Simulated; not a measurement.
Species: SrF2 (charge 0, singlet). SMILES: [Sr]([F])[F]
Geometry from a B3LYP-D3(BJ)/def2-TZVP optimisation:
```xyz
3

Sr     0.2145    -0.1109    -0.1638
F     -0.6824     1.6736    -0.9291
F     -0.2233    -1.2053     1.6209
```

Property: vertical electron affinity (to the doublet state of charge -1; a negative value means that the extra electron is unbound and the number depends on the basis; each state is the SCF solution reached for its spin), in eV. Cores are frozen in the correlated levels unless marked. UHF or UKS for open shells. Spin-orbit coupling is left out. The frozen core is the preceding noble-gas configuration, with the filled d and f shells of earlier blocks. The outer core of K, Ca and their heavier congeners is not correlated, a term that matters for these elements. In def2 rows, elements after Kr have scalar-relativistic effective core potentials. Anions need diffuse functions: def2-D sets add few. 

```
level                 program  vertical electron affinity (eV)
--------------------  -------  -------------------------------
r2SCAN/def2-TZVPD     unnamed                             0.65
BHLYP/def2-TZVPD      unnamed                             0.65
CAM-B3LYP/def2-TZVPD  unnamed                              ___
wB97X-V/def2-TZVPD    unnamed                             0.58
B2PLYP/def2-TZVPD     unnamed                             0.60
SCS-MP2/def2-TZVPPD   unnamed                              ___
SCS-MP2/def2-QZVPPD   unnamed                             0.50
CCSD/def2-SVPD        unnamed                             0.50
```

Q: Some entries are withheld; supply them.

A: 
- CAM-B3LYP/def2-TZVPD, vertical electron affinity (eV): 0.73
- SCS-MP2/def2-TZVPPD, vertical electron affinity (eV): 0.46
